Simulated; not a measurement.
Species: Es III. Configuration: [Xe] 4f14 5d10 5f11 6s1.5 6p6 6d0.5 (fractional occupations, a model configuration). Method: Dirac Kohn-Sham, PBE, spin-unpolarised, spherical densities, finite nucleus; open shells fill j = l - 1/2 first; Fermi nuclear charge, rms radius 5.85 fm (estimated from 0.836 A^(1/3) + 0.57 fm); computed with a radial shooting solver on a logarithmic mesh with Libxc functionals. Some entries of the table are withheld. Estimate them.

| orbital | occ. | eigenvalue (Ry) | <r> (bohr) |
|---|---|---|---|
| 1s1/2 | 2 | -10187.17 | 0.01220 |
| 2s1/2 | 2 | -1958.632 | 0.05032 |
| 2p1/2 | 2 | -1896.391 | 0.04025 |
| 2p3/2 | 4 | -1488.545 | 0.05148 |
| 3s1/2 | 2 | -506.5465 | 0.1315 |
| 3p1/2 | 2 | -477.4520 | 0.1229 |
| 3p3/2 | 4 | -381.6867 | 0.1430 |
| 3d3/2 | 4 | -335.7281 | (1) |
| 3d5/2 | 6 | -317.1827 | (2) |
| 4s1/2 | 2 | -135.1793 | 0.2839 |
| 4p1/2 | 2 | -121.6335 | 0.2809 |
| 4p3/2 | 4 | -95.75823 | 0.3193 |
| 4d3/2 | 4 | -74.30654 | 0.3132 |
| 4d5/2 | 6 | -69.68619 | 0.3243 |
| 4f5/2 | 6 | -41.42043 | 0.3076 |
| 4f7/2 | 8 | -40.14559 | 0.3129 |
| 5s1/2 | 2 | -31.77017 | 0.5788 |
| 5p1/2 | 2 | -26.20135 | 0.5966 |
| 5p3/2 | 4 | -19.56977 | 0.6776 |
| 5d3/2 | 4 | (3) | 0.7429 |
| 5d5/2 | 6 | (4) | 0.7707 |
| 6s1/2 | 1.5 | -5.42195 | 1.277 |
| 6p1/2 | 2 | -3.76810 | 1.420 |
| 6p3/2 | 4 | -2.73432 | 1.685 |
| 5f5/2 | 6 | -1.58512 | 1.114 |
| 5f7/2 | 5 | -1.45146 | 1.153 |
| 6d3/2 | 0.5 | (5) | 2.538 |
| 6d5/2 | 0 | (6) | 2.674 |

Answer. 
(1) 3d3/2 <r> (bohr): 0.1227
(2) 3d5/2 <r> (bohr): 0.1285
(3) 5d3/2 eigenvalue (Ry): -11.40301
(4) 5d5/2 eigenvalue (Ry): -10.41979
(5) 6d3/2 eigenvalue (Ry): -1.05340
(6) 6d5/2 eigenvalue (Ry): -0.99235

The run behind this needed 0.24 s on one thread (processor not recorded).
